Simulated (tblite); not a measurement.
C7H10O (charge +1 and doublet state).
Numbering: `[CH3:1][O:2][C+:3]1[CH:4][CH:5]=[C:6]([CH3:7])[CH2:8]1` (hydrogens: H9, H10, H11 on C1; H12 on C4; H13 on C5; H14, H15, H16 on C7; H17, H18 on C8)

Computed geometry: GFN2-xTB, gas phase. This method treats the open shell by occupation alone, without spin polarisation.

Give the optimised bond lengths and angles.

```tsv
bond	length (bohr)	order
C1–O2	2.679	single
O2–C3	2.440	single
C3–C4	2.650	single
C4–C5	2.639	single
C5=C6	2.621	double
C6–C7	2.760	single
C6–C8	2.831	single
C3–C8	2.833	single
C1–H9, C1–H10, C1–H11	2.062	single
C4–H12	2.030	single
C5–H13	2.032	single
C7–H14, C7–H15, C7–H16	2.062	single
C8–H17, C8–H18	2.068	single
```

Bonds in one row agree within 0.02 bohr and their mean is given. Orders are formal, as drawn. A selection of angles:
```tsv
angle	degrees
C1–O2–C3	121.5
O2–C3–C4	123.6
O2–C3–C8	127.6
C4–C3–C8	108.9
C3–C4–C5	109.1
C4–C5–C6	110.5
C5–C6–C7	127.3
C5–C6–C8	108.8
C7–C6–C8	123.9
C3–C8–C6	102.8
```

Dihedral angles: C1–O2–C3–C4 180° (antiperiplanar); O2–C3–C4–C5 180° (antiperiplanar); C3–C4–C5–C6 0° (synperiplanar); C4–C5–C6–C7 -179° (antiperiplanar); C5–C6–C8–C3 0° (synperiplanar); O2–C3–C8–C6 180° (antiperiplanar). The mirror-image conformer, all signs reversed, is as good.

The C–O distances run from 1.291 Å (O2–C3, drawn single) to 1.418 Å (C1–O2, drawn single), a spread of 0.127 Å. C3 (carbon bonded to 2 C and O) is planar (angles 127.6°, 123.6° and 108.9°, sum 360.0°, 0.00 Å off the plane of its three neighbours). Of the pairs four or more bonds apart, C8···H10 is among the closest relative to their van der Waals radii: 2.93 Å, 101 % of the sum of Bondi's values. C4 (carbon bonded to 2 C and H) is planar (angles 126.3°, 124.6° and 109.1°, sum 360.0°, 0.00 Å off the plane of its three neighbours). The 8 heavy atoms lie in one plane (0.006 Å rms). C5 (carbon bonded to 2 C and H) is planar (angles 125.0°, 124.5° and 110.5°, sum 360.0°, 0.00 Å off the plane of its three neighbours). The 6 C–C bonds span 1.387 Å (C5=C6, drawn double in one of several resonance forms) to 1.499 Å (C3–C8, drawn single), a spread of 0.112 Å.

Its GFN2-xTB frequencies are all real (lowest 22 cm⁻¹).

Wall time of the runs with 18 atoms in the input: GFN2-xTB harmonic vibrations run, 0.49 s; GFN2-xTB geometry optimisation, 0.64 s. They ran on one thread of Arm Neoverse V2. The times give a sense of scale, and aren't a controlled comparison. The hosts were shared with other jobs, which can slow a run.
